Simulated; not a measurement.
Isomers of CH6AlFSi, relaxed with PBE0-D4/def2-TZVP; electronic energies, one conformer each and not always the lowest. Functionals use def2-TZVPP; CBS adds triple-zeta CCSD(T) − MP2 to the MP2 limit of def2-TZVPP and def2-QZVPP.

Problem. Order them by energy at frozen-core CCSD(T)/CBS, lowest first. (An estimate is asked.)
A. `[CH3][AlH][SiH2]F`
B. `F[SiH2][CH2][AlH2]`
C. `[F][AlH][CH2][SiH3]`
D. `C[SiH2][AlH][F]`
E. `F[CH2][AlH][SiH3]`
F. `F[CH]([AlH2])[SiH3]`

Solution. C (0.0 kcal/mol), D (4.2 kcal/mol), B (13.3 kcal/mol), A (20.5 kcal/mol), E (76.7 kcal/mol), F (80.5 kcal/mol).

Problem. How do PBE-D4, ωB97M-V, HF/CBS(def2), B3LYP-D4 place them (kcal/mol, against `[F][AlH][CH2][SiH3]`)? (An estimate is asked.)

Solution. Computed: 
```json
{"isomer": "`F[CH]([AlH2])[SiH3]`", "PBE-D4": "74.8", "ωB97M-V": "77.9", "HF/CBS(def2)": "79.3", "B3LYP-D4": "76.8"}
{"isomer": "`C[SiH2][AlH][F]`", "PBE-D4": "1.1", "ωB97M-V": "5.4", "HF/CBS(def2)": "4.6", "B3LYP-D4": "3.4"}
{"isomer": "`[CH3][AlH][SiH2]F`", "PBE-D4": "17.3", "ωB97M-V": "21.1", "HF/CBS(def2)": "19.1", "B3LYP-D4": "19.3"}
{"isomer": "`F[CH2][AlH][SiH3]`", "PBE-D4": "68.8", "ωB97M-V": "75.7", "HF/CBS(def2)": "75.6", "B3LYP-D4": "73.0"}
{"isomer": "`F[SiH2][CH2][AlH2]`", "PBE-D4": "13.8", "ωB97M-V": "12.7", "HF/CBS(def2)": "11.2", "B3LYP-D4": "13.3"}
```

B3LYP here is the variant with VWN-RPA as its local correlation; programs differ in this.

Wall times of runs on species here (10 atoms): PBE-D4/def2-TZVPP single point (6 runs), 3.2 to 3.8 s each; B97M-V/def2-TZVPP single point (6 runs), 11 to 14 s each; MP2/def2-QZVPP single point (6 runs), 23 to 28 s each; PBE0-D4/def2-TZVP vibrational analysis (6 runs), 2.4 to 3 min each. They ran on 2 threads of Arm Neoverse V1 or Arm Neoverse V2. The hosts were shared, and the program was a development build.
